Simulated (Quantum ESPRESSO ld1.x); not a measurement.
Results of a calculation; reference values are marked as such.
The zinc ion Zn+, 29 electrons, occupied as [Ar] 3d10 4s1. Code: ld1.x of Quantum ESPRESSO 7.5. Model: scalar-relativistic Kohn-Sham, LDA (Slater exchange, Perdew-Wang correlation), spin-polarised, spherical densities, point nucleus; open shells are filled with parallel spins first.

Normalised radial functions P(r) = r R(r), r in bohr:

r,3p up
0.0043,0.0059
0.005599,0.0096
0.007349,0.0158
0.009646,0.0259
0.01256,0.0414
0.01649,0.0666
0.02147,0.1038
0.02818,0.1605
0.03699,0.2405
0.04816,0.3426
0.06322,0.4672
0.08232,0.5874
0.108,0.6688
0.1418,0.6431
0.1847,0.4511
0.2424,0.0533
0.3182,-0.4849
0.4143,-0.9791
0.5438,-1.2564
0.7081,-1.2031
0.9294,-0.8947
1.22,-0.5168
1.589,-0.2326
2.085,-0.0737
2.737,-0.0154
3.564,-0.0020
4.678,-0.0001
6.091,0.0000
7.995,0.0000

3p up: eigenvalue -92.995 eV, 1 radial node at r = 0.250 bohr, <r> = 0.715 bohr, 90 % of the charge inside 1.11 bohr.

The run behind this took 1.5 s of wall time on one thread (processor not recorded).
